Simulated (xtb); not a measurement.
xtb input (GFN2-xTB):

```bash
xtb mol.xyz --gfn 2 --sp --chrg 1 --uhf 0
```
mol.xyz:
```
3

C     -0.03474644    -0.01975027    -1.05084796
S     -0.03139027    -0.00932647     0.50594900
H      0.71072294     0.26772505    -1.79009618
```

Output:

```
           -------------------------------------------------
          |                Calculation Setup                |
           -------------------------------------------------

           -------------------------------------------------
          |                 G F N 2 - x T B                 |
           -------------------------------------------------

        Reference                      10.1021/acs.jctc.8b01176
      * Hamiltonian:
        H0-scaling (s, p, d)           1.850000    2.230000    2.230000
        zeta-weighting                 0.500000
      * Dispersion:
        s8                             2.700000
        a1                             0.520000
        a2                             5.000000
        s9                             5.000000
      * Repulsion:
        kExp                           1.500000    1.000000
        rExp                           1.000000
      * Coulomb:
        alpha                          2.000000
        third order                    shell-resolved
        anisotropic                    true
        a3                             3.000000
        a5                             4.000000
        cn-shift                       1.200000
        cn-exp                         4.000000
        max-rad                        5.000000

          ...................................................
          :                      SETUP                      :
          :.................................................:
          :  # basis functions                  15          :
          :  # atomic orbitals                  14          :
          :  # shells                            6          :
          :  # electrons                        10          :
          :  max. iterations                   250          :
          :  Hamiltonian                  GFN2-xTB          :
          :  restarted?                      false          :
          :  GBSA solvation                  false          :
          :  PC potential                    false          :
          :  electronic temp.          300.0000000     K    :
          :  accuracy                    1.0000000          :
          :  -> integral cutoff          0.2500000E+02      :
          :  -> integral neglect         0.1000000E-07      :
          :  -> SCF convergence          0.1000000E-05 Eh   :
          :  -> wf. convergence          0.1000000E-03 e    :
          :  Broyden damping             0.4000000          :
          :  net charge                          1          :
          :  unpaired electrons                  0          :
          ...................................................

 iter      E             dE          RMSdq      gap      omega  full diag
   1     -5.1354626 -0.513546E+01  0.158E+01    3.90       0.0  T
   2     -4.9073027  0.228160E+00  0.149E+01    3.97       1.0  T
   3     -5.3608132 -0.453511E+00  0.493E+00    3.26       1.0  T
   4     -5.3641317 -0.331851E-02  0.144E+00    3.14       1.0  T
   5     -5.3616481  0.248366E-02  0.161E+00    3.17       1.0  T
   6     -5.3634870 -0.183895E-02  0.938E-01    3.16       1.0  T
   7     -5.3650424 -0.155537E-02  0.174E-01    3.16       1.0  T
   8     -5.3650688 -0.264264E-04  0.846E-02    3.16       1.0  T
   9     -5.3650806 -0.118326E-04  0.267E-02    3.16       2.2  T
  10     -5.3650817 -0.111074E-05  0.239E-03    3.16      24.1  T
  11     -5.3650818 -0.926998E-08  0.239E-04    3.16     241.1  T
  12     -5.3650818  0.857492E-10  0.240E-04    3.16     240.6  T

   *** convergence criteria satisfied after 12 iterations ***

         #    Occupation            Energy/Eh            Energy/eV
      -------------------------------------------------------------
         1        2.0000           -1.0266423             -27.9364
         2        2.0000           -0.8489423             -23.1009
         3        2.0000           -0.7683213             -20.9071
         4        2.0000           -0.7296839             -19.8557
         5        2.0000           -0.7228997             -19.6711 (HOMO)
         6                         -0.6067366             -16.5101 (LUMO)
         7                         -0.5820534             -15.8385
         8                         -0.3874470             -10.5430
         9                         -0.2843585              -7.7378
        10                         -0.2841596              -7.7324
       ...                                ...                  ...
        14                          0.5806242              15.7996
      -------------------------------------------------------------
                  HL-Gap            0.1161630 Eh            3.1610 eV
             Fermi-level           -0.6648181 Eh          -18.0906 eV

 SCC (total)                   0 d,  0 h,  0 min,  0.003 sec
 SCC setup                      ...        0 min,  0.000 sec (  4.240%)
 Dispersion                     ...        0 min,  0.000 sec (  1.005%)
 classical contributions        ...        0 min,  0.000 sec (  0.972%)
 integral evaluation            ...        0 min,  0.000 sec ( 13.265%)
 iterations                     ...        0 min,  0.002 sec ( 60.146%)
 molecular gradient             ...        0 min,  0.000 sec ( 15.009%)
 printout                       ...        0 min,  0.000 sec (  4.842%)

         :::::::::::::::::::::::::::::::::::::::::::::::::::::
         ::                     SUMMARY                     ::
         :::::::::::::::::::::::::::::::::::::::::::::::::::::
         :: total energy              -5.304947601090 Eh    ::
         :: gradient norm              0.113363780837 Eh/a0 ::
         :: HOMO-LUMO gap              3.160957159498 eV    ::
         ::.................................................::
         :: SCC energy                -5.365081758567 Eh    ::
         :: -> isotropic ES            0.132253865703 Eh    ::
         :: -> anisotropic ES         -0.010967988567 Eh    ::
         :: -> anisotropic XC          0.008596487446 Eh    ::
         :: -> dispersion             -0.000672699787 Eh    ::
         :: repulsion energy           0.060134157477 Eh    ::
         :: add. restraining           0.000000000000 Eh    ::
         :: total charge               1.000000000000 e     ::
         :::::::::::::::::::::::::::::::::::::::::::::::::::::

           -------------------------------------------------
          |                Property Printout                |
           -------------------------------------------------

    * Orbital Energies and Occupations

         #    Occupation            Energy/Eh            Energy/eV
      -------------------------------------------------------------
         1        2.0000           -1.0266423             -27.9364
         2        2.0000           -0.8489423             -23.1009
         3        2.0000           -0.7683213             -20.9071
         4        2.0000           -0.7296839             -19.8557
         5        2.0000           -0.7228997             -19.6711 (HOMO)
         6                         -0.6067366             -16.5101 (LUMO)
         7                         -0.5820534             -15.8385
         8                         -0.3874470             -10.5430
         9                         -0.2843585              -7.7378
        10                         -0.2841596              -7.7324
        11                         -0.2265976              -6.1660
        12                         -0.1901616              -5.1746
        13                         -0.0073626              -0.2003
        14                          0.5806242              15.7996
      -------------------------------------------------------------
                  HL-Gap            0.1161630 Eh            3.1610 eV
Note: The following floating-point exceptions are signalling: IEEE_DENORMAL
normal termination of xtb
             Fermi-level           -0.6648181 Eh          -18.0906 eV

     #   Z          covCN         q      C6AA      α(0)
     1   6 C        1.901    -0.025    31.782     9.105
     2  16 S        0.976     0.764   112.123    17.910
     3   1 H        0.925     0.261     0.835     1.429

 Mol. C6AA /au·bohr⁶  :        293.528969
 Mol. C8AA /au·bohr⁸  :      11570.884209
 Mol. α(0) /au        :         28.443706

Wiberg/Mayer (AO) data.
largest (>0.10) Wiberg bond orders for each atom

 ---------------------------------------------------------------------------
     #   Z sym  total        # sym  WBO       # sym  WBO       # sym  WBO
 ---------------------------------------------------------------------------
     1   6 C    3.822 --     2 S    2.924     3 H    0.898
     2  16 S    2.958 --     1 C    2.924
     3   1 H    0.932 --     1 C    0.898
 ---------------------------------------------------------------------------

Topologies differ in total number of bonds
Writing topology from bond orders to xtbtopo.mol

molecular dipole:
                 x           y           z       tot (Debye)
 q only:        0.307       0.120      -0.104
   full:        0.299       0.117      -0.112       0.865
molecular quadrupole (traceless):
                xx          xy          yy          xz          yz          zz
 q only:       -1.354       0.267      -1.964      -1.851      -0.693       3.318
  q+dip:       -1.702       0.555      -2.944      -2.440      -0.909       4.646
   full:       -1.156       0.425      -2.109      -1.994      -0.748       3.266

           -------------------------------------------------
          | TOTAL ENERGY               -5.304947601090 Eh   |
          | GRADIENT NORM               0.113363780837 Eh/α |
          | HOMO-LUMO GAP               3.160957159498 eV   |
           -------------------------------------------------

------------------------------------------------------------------------
------------------------------------------------------------------------
 total:
 SCF:
```

This state (charge 1, singlet) is run at the relaxed geometry of the species with charge 0 and multiplicity 2.
